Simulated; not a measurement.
## A basis-limit estimate, worked out

An elementary step of C$_{2}$H$_{7}$AlS, closed shell (C₂H₇AlS ([CH3][CH2][AlH][SH]) → AlHS ([AlH][S]) + C₂H₆ (CC); bonds formed: C2–H5; bonds broken: Al1–C2, S4–H5). “Start” is the structure reached by relaxing down from the saddle towards the reactants; PBE0-D4/def2-TZVP structures. The saddle:

```
11
angstrom
Al -1.0220 1.1674 0.6665
C 0.6974 0.0798 0.1169
C 0.1374 -1.2383 -0.4122
S -0.8956 2.6080 -0.8182
H 0.2231 1.2765 -0.5238
H -1.7447 0.5001 1.8949
H 1.6094 0.3550 -0.4238
H 1.0315 0.0059 1.1638
H -0.1858 -1.1288 -1.4500
H -0.7284 -1.5842 0.1632
H 0.8777 -2.0415 -0.3772
```

Computed with an electronic-structure code (basis: def2-TZVPP and def2-QZVPP); correlated methods freeze the cores.

Energies in eV:

| quantity | saddle | start |
| --- | --- | --- |
| Hartree–Fock, triple zeta (X = 3) | -19572.03300 | -19574.63128 |
| Hartree–Fock, quadruple zeta (X = 4) | -19572.63577 | -19575.23274 |
| MP2 correlation, X = 3 | -17.40496 | -16.67995 |
| MP2 correlation, X = 4 | -18.63829 | -17.87987 |
| CCSD(T) correlation, X = 3 | -19.50336 | -18.89145 |

Task: Work out the barrier at the basis limit: extrapolate Hartree–Fock as E(X) = E∞ + A exp(−7.88 √X) and the MP2 correlation as E(X) = E∞ + B X^−2.97 (the exponents that Neese and Valeev fitted for def2-TZVPP and QZVPP), then add CCSD(T) − MP2 in triple zeta.

Result: Each step is linear, so take the differences first (saddle − start): Hartree–Fock 2.59828 (X = 3) and 2.59697 (X = 4); MP2 correlation -0.72501 and -0.75842; CCSD(T) correlation -0.61191.
Two points give E∞ = E(4) + w [E(4) − E(3)], with w = 1/(exp(7.88 (2 − √3)) − 1) = 0.1377 for Hartree–Fock and w = 1/((4/3)^2.97 − 1) = 0.7407 for the correlation.
Hartree–Fock: 2.59697 + 0.1377 × (-0.00131) = 2.5968 eV.
MP2 correlation: -0.75842 + 0.7407 × (-0.03341) = -0.7832 eV.
CCSD(T) − MP2: -0.61191 − (-0.72501) = 0.1131 eV.
Sum: 2.5968 + (-0.7832) + 0.1131 = 1.9267 eV, or 44.43 kcal/mol. Plain CCSD(T) in triple zeta gives 1.9864 eV, so the larger basis shifts the result by -0.0597 eV.

The T1 diagnostic stays at or below 0.017.

Labels in which every atom is bracketed show which atoms are joined, not bond orders.

For scale, one of the runs: CCSD(T)/def2-TZVPP, 244 basis functions, launched by `dft run in.yaml --threads 4 --pin off --events-out ev --progress --plain --max-ram 9574MiB`. Time: 98 s of wall clock on 4 CPU threads of an Intel Xeon; the host was shared. Peak host memory: 4.5 GiB.
